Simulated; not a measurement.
Minus the highest occupied eigenvalue as an estimate of the ionisation energy, Am to Am19+. The LB94 potential has the -1/r tail that LDA and GGA lack but no energy functional. All-electron calculation, non-relativistic Kohn-Sham, LB94 model potential, spin-polarised, spherical densities, point nucleus; open shells are filled with parallel spins first (spin-orbit coupling, left out, can overturn this in heavy ions); relativity is left out, which matters for an element this heavy. Program: a radial shooting solver on a logarithmic mesh with Libxc functionals.

species       configuration     HOMO  -e(HOMO) (eV)  <r> (bohr)  IE, NIST (eV)       kind
Am             [Rn] 5f7 7s2  7s down          5.638        4.52          5.974       exp.
Am+            [Rn] 5f7 7s1    7s up         11.348        4.00           11.7  semi-emp.
Am2+               [Rn] 5f7    5f up         30.264        1.18           21.7  semi-emp.
Am3+               [Rn] 5f6    5f up         45.503        1.13           36.8  semi-emp.
Am4+               [Rn] 5f5    5f up         61.962        1.09             50     theory
Am5+               [Rn] 5f4    5f up         79.502        1.06             68     theory
Am6+               [Rn] 5f3  6p down         95.269        1.61             95     theory
Am7+           [Hg] 5f3 6p5  6p down         109.27        1.58            110     theory
Am8+           [Hg] 5f3 6p4  6p down         123.77        1.54            125     theory
Am9+           [Hg] 5f3 6p3    6p up         140.70        1.52            141     theory
Am10+          [Hg] 5f3 6p2    6p up         155.90        1.50            163     theory
Am11+          [Hg] 5f2 6p2    6p up         173.16        1.46            184     theory
Am12+          [Hg] 5f1 6p2    6p up         190.89        1.43            206     theory
Am13+              [Hg] 6p2    6p up         209.06        1.40            225     theory
Am14+              [Hg] 6p1    6p up         225.80        1.38            242     theory
Am15+                  [Hg]       6s         265.34        1.30            284     theory
Am16+    [Xe] 4f14 5d10 6s1    6s up         283.65        1.28            305     theory
Am17+        [Xe] 4f14 5d10       5d         432.66       0.778            424     theory
Am18+         [Xe] 4f14 5d9  5d down         461.31       0.769            451     theory
Am19+         [Xe] 4f14 5d8  5d down         490.41       0.761            481     theory

Reference values: NIST Atomic Spectra Database (exp. = measured, semi-emp. = semi-empirical, theory = theoretical value adopted there). Relativity is left out here, which matters for elements this heavy. Open shells are spherical and high-spin; term and fine-structure splittings are not resolved. For the highly charged ions the gap to NIST does not measure LB94 alone. Relativity, which these runs lack, binds the s electron of Am16+ more strongly by about 1.7 eV (Dirac minus Schroedinger energy of a one-electron ion with the same level; inner penetration adds to it), while NIST minus -e(HOMO) is 21.349 eV. Steps in the NIST column where removal passes from j = l + 1/2 to j = l - 1/2 have no counterpart in these runs.

Cost: 20 timed runs behind this needed 0.22 to 3.7 s of wall time each (median 0.27 s), on one thread (processor not recorded).
